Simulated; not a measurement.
The numbers below are computed, except where a source is named.
The hassium ion Hs3+, 105 electrons, occupied as [Rn] 5f14 6d4 7s1.

Code: a radial shooting solver on a logarithmic mesh with Libxc functionals. Model: Dirac Kohn-Sham, PBE, spin-unpolarised, spherical densities, finite nucleus; open shells fill j = l - 1/2 first; Fermi nuclear charge, rms radius 5.97 fm (estimated from 0.836 A^(1/3) + 0.57 fm).

Energy parts (hartree):
total: -42859.3321
kinetic: 58843.2428
electron-nucleus: -116416.5094
Hartree: 15365.7192
exchange-correlation: -651.7848

Orbitals (lengths in bohr, moments of r in powers of bohr; r(max) is where P^2 peaks; r(90%) holds 90 % of the orbital's charge):
orbital  occ.  eigenvalue (hartree)    r(max)  r(90%)       <r^4>
1s1/2       2             -6376.145  0.005810  0.0199   7.873e-08
2s1/2       2             -1273.471   0.03715  0.0695   9.692e-06
2p1/2       2             -1238.603   0.02481  0.0589   5.157e-06
2p3/2       4             -914.0358   0.03611  0.0759  0.00001385
3s1/2       2             -338.2361    0.1064   0.169   0.0003470
3p1/2       2             -321.3782   0.09709   0.161   0.0002824
3p3/2       4             -243.5727    0.1191   0.193   0.0005761
3d3/2       4             -217.1195   0.09031   0.171   0.0003495
3d5/2       6             -203.2181   0.09579   0.179   0.0004208
4s1/2       2             -95.15693    0.2356   0.351    0.006579
4p1/2       2             -87.01861    0.2300   0.349    0.006393
4p3/2       4             -65.18710    0.2706   0.407     0.01185
4d3/2       4             -52.46939    0.2566   0.405     0.01140
4d5/2       6             -48.80858    0.2673   0.420     0.01329
4f5/2       6             -32.08001    0.2199   0.405     0.01128
4f7/2       8             -31.02020    0.2244   0.412     0.01212
5s1/2       2             -24.40321    0.4721   0.688     0.09905
5p1/2       2             -20.85220    0.4779   0.707      0.1099
5p3/2       4             -14.80458    0.5557   0.826      0.2049
5d3/2       4              -9.62336    0.5785   0.899      0.2852
5d5/2       6              -8.75040    0.6013   0.938      0.3374
6s1/2       2              -4.94173    0.9560    1.45       1.954
6p1/2       2              -3.74523     1.013    1.58       2.747
5f5/2       6              -2.77772    0.6643    1.21      0.9520
5f7/2       8              -2.61246    0.6780    1.24       1.063
6p3/2       4              -2.61227     1.214    1.93       6.016
6d3/2       4              -1.28203     1.495    2.61       19.86
7s1/2       1              -1.21243     2.182    3.39       57.58
6d5/2       0              -1.19160     1.577    2.76       24.65
7p1/2       0              -0.93160     2.477    3.91       100.8
7p3/2       0              -0.76401     2.977    4.59       191.9

The highest occupied level is 7s1/2 at -32.992 eV. For comparison, the ionisation energy in NIST's Atomic Spectra Database is 37.7 eV (semi-empirical). In exact Kohn-Sham theory the highest level is minus the ionisation energy, but local and semilocal functionals leave it too shallow, through self-interaction and a potential that decays too fast; potentials with the right tail come closer. The electron density at the nucleus is 2.46e+07 e/bohr^3. Summed over all electrons, <r^2> = 54.65 bohr^2, which gives a Langevin (diamagnetic) susceptibility term of -43.3 x 10^-6 cm^3/mol. The density falls to 0.001 e/bohr^3 at r = 3.76 bohr.

Run on one thread of a shared host, so times are rough (Arm Neoverse N1): 0.3 s of CPU time, 0.3 s wall, 15 iterations on 2297 mesh points.

Beside tabulated values, note that spin-unpolarised runs miss the spin-polarisation part of the exchange energy of open shells.
